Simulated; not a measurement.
Reaction: SnH2F2 (SMILES [SnH2]([F])[F]) → SnHF2 (SMILES [SnH]([F])[F], doublet) + H (doublet) (the H-Sn bond breaks)
Each species at its own B3LYP-D3(BJ)/def2-TZVP minimum.

Total energies in hartree. Open shells are spin-unrestricted; no spin-orbit coupling. Cores are frozen in correlated methods (noble-gas shells, and filled d and f shells in the p block). Past Kr the def2 sets carry scalar-relativistic core potentials. Where a partner has so few electrons that a lower coupled-cluster level is exact, that level stands in. Spin-orbit terms, left out, reach several kcal/mol for Br and I, and more for heavier atoms.

| species | HF/def2-TZVPP | CCSD(T)/def2-TZVPP | HF/def2-QZVPP | CCSD(T)/def2-QZVPP | CCSD(T)/def2-SVP | CCSDT(Q)/def2-SVP |
|---|---|---|---|---|---|---|
| 1: SnH2F2 (SMILES [F][SnH2][F]) | -413.53190 | -414.18090 | -413.54528 | -414.25179 | -413.74545 | -413.74728 |
| 2: SnHF2 (SMILES [F][SnH][F], doublet) | -412.93592 | -413.55717 | -412.94921 | -413.62701 | -413.12671 | -413.12872 |
| 3: H (doublet) | -0.49981 | -0.49981 | -0.49998 | -0.49998 | -0.49928 | -0.49928 |

Question: Work out the bond dissociation energy (electronic) in kcal/mol: take Hartree-Fock from def2-QZVPP, extrapolate the CCSD(T) correlation energy as X^-3 (X = 3, 4), and add CCSDT(Q) - CCSD(T) in def2-SVP. 1 hartree = 627.51 kcal/mol.

Answer: 
Species 1: correlation (64·(-0.70651) - 27·(-0.64900))/37 = -0.74848; step -0.00183; E1 = -413.54528 + (-0.74848) + (-0.00183) = -414.29559
Species 2: correlation (64·(-0.67780) - 27·(-0.62125))/37 = -0.71907; step -0.00201; E2 = -412.94921 + (-0.71907) + (-0.00201) = -413.67029
Species 3: correlation (64·(0.00000) - 27·(0.00000))/37 = 0.00000; step +0.00000; E3 = -0.49998 + (0.00000) + (+0.00000) = -0.49998
-1·E1 +1·E2 +1·E3 = 0.12532 hartree = 78.6 kcal/mol.
